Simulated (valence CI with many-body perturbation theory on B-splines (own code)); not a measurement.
**Es XCIV: electric-dipole lines**

Method: valence CI with perturbative core correlation (CI+MBPT): four valence electrons over a frozen Dirac-Fock core [He], a basis of 11 s, 11 p, 10 d, 8 f, 5 g, 2 h functions for each j, with the one-electron correlation potential Σ1 (screened to all orders), the two-electron term Σ2, the three-electron term Σ3, Breit, model QED; selected single and double excitations, second order for the rest, scaled by the run's own slope (own B-spline code, finite nucleus).

No measured spectrum was set against this ion. As an estimate, large intervals hold to a few tenths of a per cent, small ones and those within an open d or f shell to about a per cent. Among the levels kept, up to 990 cm⁻¹ of a level comes from second order outside the variational space, and about a tenth of that is noise between levels of different J, which matters for small intervals.

Lines 51 to 100 of 584 in falling wavelength, among levels below 31530 eV, chosen from the strongest by gf and those to the six lowest levels. Wavelengths and rates use the calculated energies. Electric multipoles are in the length gauge, E1 and E2 with the static RPA response of the core. Weak lines are less certain than strong ones. Lines between different terms over intervals too small for the method are left out, as are lines whose strength nearly cancels. The highest levels of a list are the least certain.

Levels are named by their leading jj configuration (3d3/2^4 stands for four electrons in 3d with j = 3/2), which in mixed levels can hold well under half, so a name can repeat and another be missing. Letters in brackets count levels of one name in rising energy.

| λ vac (Å) | Upper | Lower | A (s⁻¹) | S (a.u.) |
| --- | --- | --- | --- | --- |
| 24.48 | (2s 2p1/2^2 4d5/2) J=3 | (2s 2p1/2 2p3/2 3p3/2) J=2 [c] | 1.43e+11 | 7.24e-03 |
| 24.33 | (2s 2p1/2 2p3/2 3d5/2) J=2 [d] | (2s 2p1/2 2p3/2 3p3/2) J=1 [c] | 1.61e+11 | 5.72e-03 |
| 24.27 | (2s^2 2p1/2 4d5/2) J=3 | (2s^2 2p3/2 3p3/2) J=2 | 1.14e+11 | 5.65e-03 |
| 24.27 | (2s 2p1/2 2p3/2 3d5/2) J=3 [c] | (2s 2p1/2 2p3/2 3p3/2) J=2 [c] | 4.16e+11 | 2.06e-02 |
| 24.12 | (2s 2p1/2 2p3/2 3d5/2) J=1 [b] | (2s 2p1/2 2p3/2 3p3/2) J=1 [b] | 2.61e+11 | 5.42e-03 |
| 24.05 | (2s 2p1/2 2p3/2 3d5/2) J=2 [a] | (2s 2p1/2 2p3/2 3p3/2) J=1 [a] | 3.80e+11 | 1.30e-02 |
| 23.96 | (2s^2 2p3/2 3d5/2) J=2 | (2s^2 2p3/2 3p3/2) J=1 | 2.47e+11 | 8.38e-03 |
| 23.89 | (2s 2p1/2 2p3/2 3d5/2) J=2 [b] | (2s 2p1/2 2p3/2 3p3/2) J=2 [b] | 2.46e+11 | 8.28e-03 |
| 23.16 | (2s 2p1/2 2p3/2 3d5/2) J=3 [a] | (2s 2p1/2 2p3/2 3p3/2) J=3 [a] | 1.19e+11 | 5.11e-03 |
| 23.10 | (2s 2p1/2 2p3/2 3d5/2) J=4 [b] | (2s 2p1/2 2p3/2 3p3/2) J=4 | 1.65e+11 | 9.04e-03 |
| 22.96 | (2p1/2^2 2p3/2 3d5/2) J=3 | (2p1/2^2 2p3/2 3p3/2) J=3 | 1.34e+11 | 5.61e-03 |
| 22.83 | (2s^2 2p3/2 3d5/2) J=3 | (2s^2 2p3/2 3p3/2) J=3 | 1.21e+11 | 4.97e-03 |
| 22.73 | (2s 2p1/2 2p3/2 3d5/2) J=1 [a] | (2s 2p1/2 2p3/2 3p3/2) J=1 [a] | 2.99e+11 | 5.20e-03 |
| 22.59 | (2p1/2^2 2p3/2 3d5/2) J=1 | (2p1/2^2 2p3/2 3p3/2) J=1 | 4.08e+11 | 6.96e-03 |
| 21.71 | (2s^2 2p3/2 3d5/2) J=1 | (2s^2 2p3/2 3p3/2) J=1 | 3.72e+11 | 5.63e-03 |
| 21.37 | (2s 2p1/2 2p3/2^2) J=1 [a] | (2s^2 2p3/2^2) J=2 | 5.98e+10 | 8.64e-04 |
| 21.29 | (2s 2p1/2 2p3/2^2) J=2 [b] | (2s^2 2p3/2^2) J=2 | 4.38e+10 | 1.04e-03 |
| 20.41 | (2p1/2^2 2p3/2 3d5/2) J=4 | (2s 2p1/2 2p3/2 3d5/2) J=5 | 1.39e+11 | 5.25e-03 |
| 19.98 | (2s 2p1/2^2 2p3/2) J=1 | (2s^2 2p1/2 2p3/2) J=2 | 1.15e+11 | 1.35e-03 |
| 19.52 | (2s 2p1/2^2 2p3/2) J=1 | (2s^2 2p1/2 2p3/2) J=1 | 2.44e+10 | 2.68e-04 |
| 16.73 | (2s^2 2p1/2 4d3/2) J=1 | (2s^2 2p1/2 4p1/2) J=0 | 4.17e+12 | 2.89e-02 |
| 16.52 | (2s 2p1/2 2p3/2 3p3/2) J=2 [a] | (2s^2 2p1/2 4p1/2) J=1 | 6.53e+11 | 7.26e-03 |
| 16.49 | (2s 2p1/2^2 4d3/2) J=1 | (2s 2p1/2^2 4p1/2) J=1 | 2.19e+12 | 1.46e-02 |
| 16.46 | (2s 2p1/2^2 4d3/2) J=1 | (2s 2p1/2^2 4p1/2) J=0 | 4.36e+12 | 2.88e-02 |
| 16.45 | (2s 2p1/2^2 4d3/2) J=2 | (2s 2p1/2^2 4p1/2) J=1 | 6.48e+12 | 7.13e-02 |
| 16.40 | (2s^2 2p1/2 4d3/2) J=2 | (2s^2 2p1/2 4p1/2) J=1 | 5.93e+12 | 6.46e-02 |
| 16.27 | (2s 2p1/2^2 4p3/2) J=1 | (2s 2p1/2^2 4s) J=0 | 5.22e+12 | 3.33e-02 |
| 16.17 | (2s^2 2p1/2 4d3/2) J=1 | (2s^2 2p1/2 4p1/2) J=1 | 2.36e+12 | 1.48e-02 |
| 16.02 | (2s^2 2p1/2 4p3/2) J=1 | (2s^2 2p1/2 4s) J=1 | 2.77e+12 | 1.68e-02 |
| 16.00 | (2s^2 2p1/2 4p3/2) J=2 | (2s^2 2p1/2 4s) J=1 | 8.17e+12 | 8.26e-02 |
| 15.97 | (2s^2 2p1/2 4p3/2) J=1 | (2s^2 2p1/2 4s) J=0 | 5.52e+12 | 3.33e-02 |
| 15.96 | (2s 2p1/2^2 4p3/2) J=2 | (2s 2p1/2^2 4s) J=1 | 8.13e+12 | 8.15e-02 |
| 15.89 | (2s 2p1/2^2 4p3/2) J=1 | (2s 2p1/2^2 4s) J=1 | 2.80e+12 | 1.66e-02 |
| 7.072 | (2s 2p1/2^2 4f5/2) J=3 | (2p1/2^2 2p3/2 3p1/2) J=2 | 1.47e+12 | 1.80e-03 |
| 7.062 | (2s 2p1/2 2p3/2 3p3/2) J=3 [b] | (2s 2p1/2 2p3/2 3s) J=2 [c] | 2.16e+12 | 2.62e-03 |
| 6.998 | (2s 2p1/2 2p3/2 3d3/2) J=3 [b] | (2s 2p1/2 2p3/2 3p1/2) J=2 [b] | 1.02e+13 | 1.21e-02 |
| 6.978 | (2s 2p1/2 2p3/2 3d3/2) J=1 [d] | (2s 2p1/2 2p3/2 3p1/2) J=1 [c] | 1.06e+13 | 5.33e-03 |
| 6.978 | (2s^2 2p1/2 4f5/2) J=3 | (2s 2p1/2 2p3/2 3p1/2) J=2 [c] | 3.20e+12 | 3.75e-03 |
| 6.977 | (2s^2 2p1/2 3d3/2) J=1 | (2s^2 2p1/2 3p1/2) J=0 | 1.31e+13 | 6.56e-03 |
| 6.954 | (2s 2p1/2 2p3/2 3d3/2) J=2 [b] | (2s 2p1/2 2p3/2 3p1/2) J=2 [b] | 1.32e+13 | 1.10e-02 |
| 6.951 | (2s 2p1/2 2p3/2 3d3/2) J=2 [d] | (2s 2p1/2 2p3/2 3p1/2) J=1 [c] | 1.24e+13 | 1.03e-02 |
| 6.930 | (2s 2p1/2 2p3/2 3d3/2) J=0 [b] | (2s 2p1/2 2p3/2 3p1/2) J=1 [c] | 1.31e+13 | 2.15e-03 |
| 6.895 | (2s 2p1/2 2p3/2 3d3/2) J=1 [b] | (2s 2p1/2 2p3/2 3p1/2) J=2 [b] | 1.67e+13 | 8.09e-03 |
| 6.860 | (2s 2p1/2 2p3/2 3d3/2) J=3 [a] | (2s 2p1/2 2p3/2 3p1/2) J=3 | 1.99e+12 | 2.22e-03 |
| 6.825 | (2s^2 2p3/2 3d3/2) J=2 | (2s^2 2p3/2 3p1/2) J=1 | 1.05e+13 | 8.23e-03 |
| 6.823 | (2s^2 2p3/2 3d3/2) J=2 | (2s^2 2p3/2 3p1/2) J=2 | 1.03e+13 | 8.10e-03 |
| 6.823 | (2s 2p1/2 2p3/2 3p3/2) J=2 [a] | (2s 2p1/2 2p3/2 3s) J=2 [b] | 4.56e+12 | 3.58e-03 |
| 6.812 | (2s 2p1/2^2 3d3/2) J=1 | (2s 2p1/2^2 3p1/2) J=0 | 1.44e+13 | 6.75e-03 |
| 6.809 | (2p1/2^2 2p3/2 3d3/2) J=2 | (2p1/2^2 2p3/2 3p1/2) J=1 | 1.06e+13 | 8.22e-03 |
| 6.805 | (2p1/2^2 2p3/2 3d3/2) J=2 | (2p1/2^2 2p3/2 3p1/2) J=2 | 1.04e+13 | 8.09e-03 |

Time and hardware: the run behind this took 1.7 min (wall time) on one thread of Arm Neoverse V1. The host was shared with other jobs.
